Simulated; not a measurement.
`C[O][In]([CH3])[SH]` + H–F → `C[O][In]([F])[SH]` + CH₄  (ligand exchange at the In–C bond)

Calculated with an electronic-structure code (gas phase, PBE0-D4/def2-TZVP geometries, no zero-point term in ΔE). CCSD(T)/CBS is the MP2 limit (def2-TZVPP, def2-QZVPP) plus CCSD(T) − MP2 in def2-TZVPP, frozen cores. This one scheme is used for every species. DFT in def2-TZVPP. def2 core potentials past Kr. For In outer-core shells are correlated without core-valence functions, which leaves a few kJ/mol of doubt a bond. Each species was taken in one conformer, which may not be the lowest.

**Question.** Is it downhill or uphill in electronic energy at CCSD(T)/CBS, and by how much? (Estimate.)

**Answer.** The calculation gave: Downhill: ΔE = -67.1 kJ/mol.

**Question.** What do these levels give: BLYP-D4, r2SCAN-D4, B97M-V, r2SCANh-D4, r2SCAN0-D4, ωB97M-V, r2SCAN0, HF/def2-SVP, CCSD(T)/def2-SVP, HF/def2-TZVPP, HF/def2-QZVPP, CCSD/CBS(def2)? (Estimate.)

**Answer.** Computed: BLYP-D4 -83.1, r2SCAN-D4 -79.3, B97M-V -89.3, r2SCANh-D4 -75.9, r2SCAN0-D4 -71.7, ωB97M-V -72.9, r2SCAN0 -73.2, HF/def2-SVP -93.8, CCSD(T)/def2-SVP -85.9, HF/def2-TZVPP -90.8, HF/def2-QZVPP -93.0, CCSD/CBS(def2) -68.6 kJ/mol.

Largest T1 diagnostic among the species: 0.016.

From BLYP to BHLYP (50 % exact exchange), in def2-TZVPP and without D4, ΔE moves by +7.2 kJ/mol. Leaving LDA and LC-ωPBE aside and taking each functional with its dispersion term where it has one, the values, not all of them listed here, spread over 23.7 kJ/mol, from B97M-V to PBE-QIDH. LDA lies +16.2 kJ/mol from PBE without D4. In def2-TZVPP, CCSD(T) changes the Hartree–Fock value by +26.9 kJ/mol (the triples alone add +1.5 kJ/mol) and MP2 changes it by +32.1 kJ/mol.

Wall times of runs on species here (2 to 12 atoms): BLYP-D4/def2-TZVPP single point (4 runs), 0.15 to 2.8 s each on 2 to 4 threads, plus one NVIDIA H100 GPU for one of the runs; PBE0-D4/def2-TZVP vibrational analysis (4 runs), 1.2 s to 2 min each on 2 to 4 threads, plus one NVIDIA H100 GPU for one of the runs. They ran on AMD EPYC 7R13 or Intel Xeon at 2.8 GHz (where recorded). Some hosts and some GPUs were shared, and the program was a development build.
